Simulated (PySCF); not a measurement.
Here is a job for PySCF.
```python
from pyscf import gto, scf, mcscf
import numpy

mol = gto.Mole()
mol.atom = '''
    Te    0.24557998    0.09428763    0.37155142
    Cl    2.08544212   -0.00951664   -1.24990324
    Cl   -1.68337595   -0.94447219    1.47838940
    Cl   -1.15325199    0.66557961   -1.36499639
'''
mol.basis = 'sto-3g'
mol.spin = 1
mol.verbose = 4
mol.build()

mf = scf.ROHF(mol)
mf.kernel()
mc = mcscf.CASSCF(mf, 4, 5)
mc.fix_spin_(ss=0.75)
mc = mc.newton()
mc.kernel()
occ = numpy.linalg.eigvalsh(mc.fcisolver.make_rdm1(mc.ci, mc.ncas, mc.nelecas))[::-1]
ss = mc.fcisolver.spin_square(mc.ci, mc.ncas, mc.nelecas)[0]
print('natural occupations', occ.round(4), ' <S^2>', round(ss, 4))
```

What nuclear repulsion energy does CASSCF(5,4)/STO-3G (PySCF) give?

709.0023 Eh

Predict the natural occupations of the active orbitals from CASSCF(5,4)/STO-3G.

1.99, 1.96, 1.00, 0.04

What SCF-reference dipole moment does CASSCF(5,4)/STO-3G give?

1.58 D

Predict the total energy from CASSCF(5,4)/STO-3G.

-7910.8794 Eh

What is the computed number of basis functions (CASSCF(5,4)/STO-3G)?

54

Predict the SCF-reference Mulliken (on the basis functions themselves) charges in atom order from CASSCF(5,4)/STO-3G.

Te1 0.85, Cl2 -0.30, Cl3 -0.30, Cl4 -0.24

These values belong to the state on which the SCF converged, which isn't shown to be the lowest.
